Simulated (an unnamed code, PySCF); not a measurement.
Al(Cl)(OMe)(SeH) (CH4AlClOSe), SMILES C[O][Al]([Cl])[SeH]. Atoms are numbered in the order given.

```xyz
9

Al     0.1312    -0.2693    -0.1485
Cl     1.8505    -0.7747     0.9395
O     -0.3733    -1.2278    -1.4339
C      0.0149    -2.3932    -2.1062
H      0.2047    -2.1739    -3.1710
H      0.9323    -2.8366    -1.6777
H     -0.7879    -3.1487    -2.0544
Se    -1.0896     1.5816     0.3805
H     -0.1751     1.9094     1.4799
```
Charge 0, spin multiplicity 1.

Geometry optimised at ωB97X-D3(BJ)/def2-SVP. One conformer was computed; it need not be the lowest.

Two levels are set side by side: PBE-D3(BJ)/def2-SVP (unnamed code) and ωB97X-D3(BJ)/def2-SVP (PySCF). Each level has its own optimised geometry; the coordinates shown are those of the second. Frequencies come from the Hessian of PySCF at each geometry. Differences are taken from unrounded values.

```json
[
 {"quantity": "mean bond length (Å)", "ωB97X-D3(BJ)": "1.530", "PBE-D3(BJ)": "1.544", "PBE-D3(BJ) minus ωB97X-D3(BJ)": "0.015"},
 {"quantity": "bond Al1–Cl2 (Å)", "ωB97X-D3(BJ)": "2.097", "PBE-D3(BJ)": "2.116", "PBE-D3(BJ) minus ωB97X-D3(BJ)": "0.019"},
 {"quantity": "bond Al1–O3 (Å)", "ωB97X-D3(BJ)": "1.681", "PBE-D3(BJ)": "1.700", "PBE-D3(BJ) minus ωB97X-D3(BJ)": "0.019"},
 {"quantity": "bond Al1–Se8 (Å)", "ωB97X-D3(BJ)": "2.279", "PBE-D3(BJ)": "2.309", "PBE-D3(BJ) minus ωB97X-D3(BJ)": "0.030"},
 {"quantity": "bond O3–C4 (Å)", "ωB97X-D3(BJ)": "1.400", "PBE-D3(BJ)": "1.405", "PBE-D3(BJ) minus ωB97X-D3(BJ)": "0.005"},
 {"quantity": "bond C4–H5 (Å)", "ωB97X-D3(BJ)": "1.104", "PBE-D3(BJ)": "1.113", "PBE-D3(BJ) minus ωB97X-D3(BJ)": "0.009"},
 {"quantity": "bond C4–H6 (Å)", "ωB97X-D3(BJ)": "1.105", "PBE-D3(BJ)": "1.114", "PBE-D3(BJ) minus ωB97X-D3(BJ)": "0.009"},
 {"quantity": "bond C4–H7 (Å)", "ωB97X-D3(BJ)": "1.104", "PBE-D3(BJ)": "1.113", "PBE-D3(BJ) minus ωB97X-D3(BJ)": "0.009"},
 {"quantity": "bond Se8–H9 (Å)", "ωB97X-D3(BJ)": "1.467", "PBE-D3(BJ)": "1.486", "PBE-D3(BJ) minus ωB97X-D3(BJ)": "0.019"},
 {"quantity": "highest harmonic wavenumber (cm⁻¹)", "ωB97X-D3(BJ)": "3130", "PBE-D3(BJ)": "3008", "PBE-D3(BJ) minus ωB97X-D3(BJ)": "-122"},
 {"quantity": "mean harmonic wavenumber (cm⁻¹)", "ωB97X-D3(BJ)": "1108", "PBE-D3(BJ)": "1059", "PBE-D3(BJ) minus ωB97X-D3(BJ)": "-49"},
 {"quantity": "zero-point energy (kcal/mol)", "ωB97X-D3(BJ)": "33.25", "PBE-D3(BJ)": "31.79", "PBE-D3(BJ) minus ωB97X-D3(BJ)": "-1.46"}
]
```

GGA bonds tend to be longer and softer than those of functionals with exact exchange. Differences between two approximate levels are no errors against the true value.
